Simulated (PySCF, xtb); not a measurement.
B(F)2(OH)(HOMe) (CH5BF2O2), SMILES OC.FB(F)O (of its parts, which are bonded in the computed structure), neutral, multiplicity 1.

xtb with GFN2-xTB at its own geometry gives an orbital gap of 9.22 eV and a dipole moment of 3.57 D.

Geometry: PBE-D3(BJ)/def2-SVP. The structure was generated by enumeration; whether it is a known compound was not checked. The values are those of a single conformer.

Question: What does r2SCAN/def2-TZVP in PySCF give? (An estimate is asked for; the answer gives what the named calculation found.)

Answer: gap 8.03 eV (levels -7.91 and 0.12 eV), dipole 3.73 D.
